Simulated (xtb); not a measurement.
CCl₃, SMILES Cl[C-](Cl)Cl, charge -1. All values are semi-empirical tight-binding results from xtb (GFN2-xTB unless named), good for trends rather than for accurate numbers. Geometry optimised at GFN2-xTB.

Computed properties:
```
Quantity                                        Result
--------------------------------------  --------------
point group as xtb finds it                        C3v
orbital gap                                    4.89 eV
zero-point energy                         3.6 kcal/mol
G − E(el) at 298.15 K (modified RRHO)   -14.3 kcal/mol
static polarisability (D4 model)            56.8 bohr³
solvation energy, GFN2-xTB/ALPB(water)  -52.2 kcal/mol
solvation energy, GFN2-xTB/ALPB(chcl3)  -47.8 kcal/mol
```
